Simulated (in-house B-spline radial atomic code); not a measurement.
**CAM-B3LYP excitations of the protactinium ion Pa⁵⁺**

Method: CAM-B3LYP. Computed with an all-electron radial atomic-structure program (B-spline basis): linear response of the closed shell [Xe] 4f14 5d10 6s2 6p6 with the functional's adiabatic kernel; scalar-relativistic (spin-free one-electron X2C), finite nucleus, no spin-orbit coupling, no double excitations, S, P, D and F terms only; shells from n = 4 respond. Only terms of natural parity with L up to 3 were computed.

Spin-orbit coupling is strong here, so these LS terms don't match observed levels.

Command:
```bash
python run_td.py task.json out
```
Settings (radii: box in bohr, nucleus in fm):
```
Z                        91
electrons                86
configuration            [Xe] 4f14 5d10 6s2 6p6
hamiltonian              x2c
method                   camb3lyp
box_radius               16.35
rms_radius               5.69952
intervals                70
```

Run time, properties included: 11 s on 1 thread of Arm Neoverse N1 (shared host).

The lowest states, in the order of their Tamm-Dancoff energies; the method's threshold (minus the highest occupied level) is 73.38 eV. Labels give the largest channel, * marks a mixed state, and oscillator strengths are full-response dipole values. Semilocal kernels can invert the small singlet-triplet splittings of Rydberg terms. Energies in eV:

```csv
state,full response,Tamm-Dancoff,oscillator strength
6p → 5f 3D,?,?,-
6p → 5f 1D,19.704,19.953,-
6p → 6d 3P,25.531,25.583,-
6p → 6d 3F,?,?,-
6p → 6d 1F,27.435,27.458,-
6p → 7s 3P,30.96,30.97,-
```

Where does 6p → 6d 3F lie?

At 25.865 eV in full response, 25.944 eV in Tamm-Dancoff.

Where does 6p → 5f 3D lie?

At 16.548 eV in full response, 16.602 eV in Tamm-Dancoff.

How large is the singlet-triplet splitting of 6p → 5f (D terms) in Tamm-Dancoff?

3.35 eV, from the unrounded values.

What polarisabilities and dispersion coefficient does the method give?

Dipole 6.041 bohr³, quadrupole 20.54 bohr⁵, C6 39.26 hartree·bohr⁶ for two such species.
